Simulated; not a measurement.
Results of a calculation; reference values are marked as such.
Md50+, configuration [Kr] 4d10 4f5. Level of theory: Dirac Kohn-Sham, LB94 model potential, spin-unpolarised, spherical densities, finite nucleus; open shells fill j = l - 1/2 first; Fermi nuclear charge, rms radius 5.89 fm (estimated from 0.836 A^(1/3) + 0.57 fm) (a radial shooting solver on a logarithmic mesh with Libxc functionals).

Unscreened Slater integrals over Kohn-Sham orbitals (eV). Large and small components are both included. Empty in this configuration: 4f7/2.

| integral | value |
|---|---|
| F0(4f5/2,4f5/2) | 93.378 |
| F2(4f5/2,4f5/2) | 49.869 |
| F4(4f5/2,4f5/2) | 32.655 |
| F0(4f5/2,4d5/2) | 87.420 |
| F2(4f5/2,4d5/2) | 42.984 |
| F4(4f5/2,4d5/2) | 27.714 |
| G1(4f5/2,4d5/2) | 42.168 |
| G3(4f5/2,4d5/2) | 29.454 |
| G5(4f5/2,4d5/2) | 21.745 |
| F0(4f5/2,4d3/2) | 88.974 |
| F2(4f5/2,4d3/2) | 44.081 |
| G1(4f5/2,4d3/2) | 44.967 |
| G3(4f5/2,4d3/2) | 31.092 |
| F0(4f5/2,4p3/2) | 86.889 |
| F2(4f5/2,4p3/2) | 42.967 |
| G2(4f5/2,4p3/2) | 32.302 |
| G4(4f5/2,4p3/2) | 24.011 |
| F0(4f5/2,4f7/2) | 92.678 |
| F2(4f5/2,4f7/2) | 49.598 |
| F4(4f5/2,4f7/2) | 32.502 |
| G2(4f5/2,4f7/2) | 48.885 |
| G4(4f5/2,4f7/2) | 32.055 |
| G6(4f5/2,4f7/2) | 23.504 |
| F0(4d5/2,4d5/2) | 84.037 |
| F2(4d5/2,4d5/2) | 42.676 |
| F4(4d5/2,4d5/2) | 29.016 |
| F0(4d5/2,4d3/2) | 85.339 |
| F2(4d5/2,4d3/2) | 43.150 |
| G2(4d5/2,4d3/2) | 42.684 |
| G4(4d5/2,4d3/2) | 29.038 |
| F0(4d5/2,4p3/2) | 83.540 |
| F2(4d5/2,4p3/2) | 42.544 |
| G1(4d5/2,4p3/2) | 52.454 |
| G3(4d5/2,4p3/2) | 33.676 |
| F0(4d5/2,4f7/2) | 86.862 |
| F2(4d5/2,4f7/2) | 43.033 |
| F4(4d5/2,4f7/2) | 27.853 |
| G1(4d5/2,4f7/2) | 42.839 |
| G3(4d5/2,4f7/2) | 29.908 |
| G5(4d5/2,4f7/2) | 22.078 |
| F0(4d3/2,4d3/2) | 86.735 |
| F2(4d3/2,4d3/2) | 43.784 |
| F0(4d3/2,4p3/2) | 84.797 |
| F2(4d3/2,4p3/2) | 42.891 |
| G1(4d3/2,4p3/2) | 51.782 |
| G3(4d3/2,4p3/2) | 33.402 |
| F0(4d3/2,4f7/2) | 88.381 |
| F2(4d3/2,4f7/2) | 44.091 |
| G3(4d3/2,4f7/2) | 31.065 |
| G5(4d3/2,4f7/2) | 22.830 |
| F0(4p3/2,4p3/2) | 83.311 |
| F2(4p3/2,4p3/2) | 43.096 |
| F0(4p3/2,4f7/2) | 86.356 |
| F2(4p3/2,4f7/2) | 43.046 |
| G2(4p3/2,4f7/2) | 32.790 |
| G4(4p3/2,4f7/2) | 24.345 |
| F0(4f7/2,4f7/2) | 92.000 |
| F2(4f7/2,4f7/2) | 49.357 |
| F4(4f7/2,4f7/2) | 32.373 |
| F6(4f7/2,4f7/2) | 23.740 |

Run time: the run behind this took 0.12 s of wall time on one thread (processor not recorded).
